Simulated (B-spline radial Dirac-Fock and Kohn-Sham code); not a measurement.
# Core and valence levels of Rf⁷²⁺

System: the Rf⁷²⁺ ion, configuration [Ar] 3d10 4s2 4p2 (predicted ground configuration); nuclear rms radius 5.9532 fm (A = 267).

Level of theory: relaxed Dirac-Fock hole states (ΔSCF) with Breit and QED corrections and a finite nucleus; an atomic code on a B-spline grid. No correlation. Energies are counted from the vacuum level.

All terms are in eV, carry their sign (relaxation lowers the binding energy) and add up to the binding energy; ⟨r⟩ is the mean radius of the orbital in the initial state.

```
subshell  −ε (Koopmans)  relaxation    Gaunt  retardation  self-energy  vacuum polarisation  binding energy  ⟨r⟩ (bohr)
       K       163043.0      -68.85  -823.43        79.45      -575.30               175.17        161830.1       0.011
      L1        36112.8      -24.85  -110.08         9.22      -103.77                31.25         35914.5       0.046
      L2        35139.1      -31.06  -180.73        14.63       -16.88                 5.87         34930.9       0.037
      L3        27910.9      -23.01  -106.25        26.98        -9.87                -0.82         27797.9       0.049
      M1        12913.5       -4.81   -26.13         2.57       -25.26                 7.74         12867.6       0.119
      M2        12477.6       -6.01   -40.84         2.88        -4.94                 1.64         12430.3       0.111
      M3        10674.0       -4.07   -24.03         6.34        -3.07                -0.26         10648.9       0.131
      M4        10038.5       -5.86   -18.63         2.00         1.18                -0.30         10016.9       0.112
      M5         9700.2       -5.10   -13.68         2.19         0.39                -0.27          9683.7       0.117
      N1         6306.8       -0.54    -9.32         1.07        -8.70                 2.67          6291.9       0.238
    N2,3         5702.9       -0.49   -10.27         2.05        -1.31                 0.13          5693.0       0.260
```

For the deepest level, K (1s), the Breit terms make up -0.460 % of the binding energy, QED -0.247 % and orbital relaxation -0.043 %.

Going to the tabulated ground configuration of the next ion removes an electron from N2,3 (4p), computed at 5693.0 eV. NIST lists 6100 ± 70 eV as the ionisation energy of this species (theoretical), +407.02 eV from the computed value. Where a p, d or f shell is open in either ion the computed value averages over both j values and all terms, while the table refers to the lowest levels; that difference holds spin-orbit splitting (largest in heavy or highly charged ions), term energies where several electrons share open shells, and correlation, and it can reach 10 % or more.
